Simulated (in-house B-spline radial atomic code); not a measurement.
Configurations of Th VIII (Th7+), with energies counted from [Xe] 4f14 5d10 6s2 6p3. Method: Dirac-Hartree-Fock, average of configuration, Fermi nucleus of rms radius 5.7848 fm. Calculated with a radial B-spline atomic code at the basis-set limit. Energies include first-order Breit, QED and recoil terms.

Occupations are held fixed; configurations that lie above the ionisation limit could autoionise.

| configuration | E - E(ref) (eV) | highest orbital | its <r> (bohr) |
| --- | --- | --- | --- |
| [Xe] 4f14 5d10 6s2 6p2 7d1 | 58.168 | 7d5/2 | 3.821 |
| [Xe] 4f14 5d10 6s2 6p2 10g1 | 89.362 | 10g7/2 | 16.7 |
| [Xe] 4f14 5d10 6s1 6p3 9g1 | 113.18 | 9g7/2 | 13.17 |
| [Xe] 4f14 5d9 6s2 6p3 7s1 | 116.32 | 7s1/2 | 2.722 |
| [Xe] 4f14 5d9 6s2 6p3 7g1 | 159.4 | 7g7/2 | 7.297 |
| [Xe] 4f13 5d10 6s2 6p3 7s1 | 367.93 | 7s1/2 | 2.708 |
| [Kr] 4d9 4f14 5s2 5p6 5d10 6s2 6p3 9f1 | 771.39 | 9f7/2 | 9.808 |
| [Kr] 4d9 4f14 5s2 5p6 5d10 6s2 6p3 9g1 | 775.64 | 9g7/2 | 13.08 |

Order these further configurations by energy, lowest first.
A. [Xe] 4f14 5d10 6s2 6p2 10f1
B. [Xe] 4f14 5d10 6s1 6p3 8f1
C. [Xe] 4f14 5d10 5g1 6s1 6p3
D. [Xe] 4f13 5d10 6s2 6p3 9s1
E. [Kr] 4d9 4f14 5s2 5p6 5d10 6s2 6p3 9s1

A (86.453 eV), C (88.125 eV), B (103.88 eV), D (404.21 eV), E (761.02 eV).

How far above the reference does [Xe] 4f13 5d10 6s2 6p3 7g1 lie?

411.33 eV; its least bound orbital is 7g7/2 with <r> = 7.29 bohr.

How far above the reference does [Xe] 4f13 5d10 6s2 6p3 10g1 lie?

421.01 eV; its least bound orbital is 10g7/2 with <r> = 16.54 bohr.

How far above the reference does [Xe] 4f14 5d9 6s2 6p3 6f1 lie?

134.16 eV; its least bound orbital is 6f7/2 with <r> = 3.029 bohr.

Timing: 18 timed runs behind this needed 1.8 to 3.6 s of wall time each (median 2.9 s), on one thread (processor not recorded).
